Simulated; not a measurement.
All-electron atom: Pt2+ in [Xe] 4f14 5d8.

Method: Dirac Kohn-Sham, PBEsol, spin-unpolarised, spherical densities, point nucleus; open shells fill j = l - 1/2 first; computed with a radial shooting solver on a logarithmic mesh with Libxc functionals.

Energy parts (eV):
part                       energy
total                  -501793.00
kinetic                 574292.94
electron-nucleus      -1260532.19
Hartree                 194007.77
exchange-correlation     -9561.52

Orbitals (lengths in bohr, moments of r in powers of bohr; <r^-3> diverges for s and p1/2; r(90%) holds 90 % of the orbital's charge):
orbital  occ.  eigenvalue (eV)  r(90%)  <r^-3>
1s1/2       2        -78307.67  0.0313       -
2s1/2       2        -13763.15   0.112       -
2p1/2       2        -13191.37  0.0984       -
2p3/2       4        -11463.10   0.110   19610
3s1/2       2        -3248.232   0.275       -
3p1/2       2        -2991.841   0.266       -
3p3/2       4        -2611.964   0.288    4533
3d3/2       4        -2185.384   0.261   790.3
3d5/2       6        -2103.496   0.267   658.9
4s1/2       2        -713.9316   0.596       -
4p1/2       2        -605.2469   0.608       -
4p3/2       4        -514.6807   0.656    1083
4d3/2       4        -336.7870   0.690   168.5
4d5/2       6        -319.9476   0.707   137.4
4f5/2       6         -92.6374   0.827   27.96
4f7/2       8         -89.1822   0.840   26.58
5s1/2       2        -122.3664    1.36       -
5p1/2       2         -87.6454    1.50       -
5p3/2       4         -72.5820    1.64   176.6
5d3/2       4         -26.7050    2.34   15.56
5d5/2       4         -25.2003    2.43   12.26

The highest occupied level is 5d5/2 at -25.200 eV. Summed over all electrons, <r^2> = 42.38 bohr^2, which gives a Langevin (diamagnetic) susceptibility term of -33.6 x 10^-6 cm^3/mol. For comparison, the ionisation energy in NIST's Atomic Spectra Database is 29 eV (theoretical). In exact Kohn-Sham theory the highest level is minus the ionisation energy, but local and semilocal functionals leave it too shallow, through self-interaction and a potential that decays too fast; potentials with the right tail come closer. The density falls to 0.001 e/bohr^3 at r = 3.55 bohr.

Beside tabulated values, note that spin-unpolarised runs miss the spin-polarisation part of the exchange energy of open shells.

Run time: the calculation behind this needed 0.17 s of wall time on one thread (processor not recorded).
